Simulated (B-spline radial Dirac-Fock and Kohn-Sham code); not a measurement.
Core-level shifts of hassium with charge state

Model: relaxed Dirac-Fock hole states (ΔSCF) with Breit and QED corrections and a finite nucleus. Program: a B-spline atomic structure program. Each ion is free and in its tabulated ground configuration. No correlation.

Reference: Hs⁸⁶⁺, [Ar] 3d4, with 1s 180885.6 eV, 2s 42380.6 eV, 2p1/2 41389.4 eV, 3s 16158.1 eV. Shifts from it, in eV (a dash: the subshell is empty, belongs to an open shell averaged over j, or its hole state is left out as unreliable):

```tsv
ion	configuration	1s	2s	2p1/2	3s
Hs⁸⁷⁺	[Ar] 3d3	+288.8	+279.0	+283.5	+211.5
Hs⁸⁸⁺	[Ar] 3d2	+580.3	+560.3	+569.4	+424.3
Hs⁸⁹⁺	[Ar] 3d1	+874.3	+843.8	+857.8	+638.4
Hs⁹⁰⁺	[Ne] 3s2 3p6	+1171.0	+1129.6	+1148.5	+853.9
Hs⁹¹⁺	[Ne] 3s2 3p5	+1513.5	+1410.9	+1438.6	+1050.1
Hs⁹²⁺	[Ne] 3s2 3p4	+1858.6	+1693.8	+1730.8	+1247.4
Hs⁹³⁺	[Ne] 3s2 3p3	+2206.2	+1978.5	–	+1445.6
Hs⁹⁴⁺	[Ne] 3s2 3p2	+2556.3	+2265.0	+2319.1	+1644.7
Hs⁹⁵⁺	[Ne] 3s2 3p1	+2909.0	+2553.1	+2616.9	+1844.9
```

Values without a named source are computed, but for edge energies of neutral atoms, which are taken from tables.
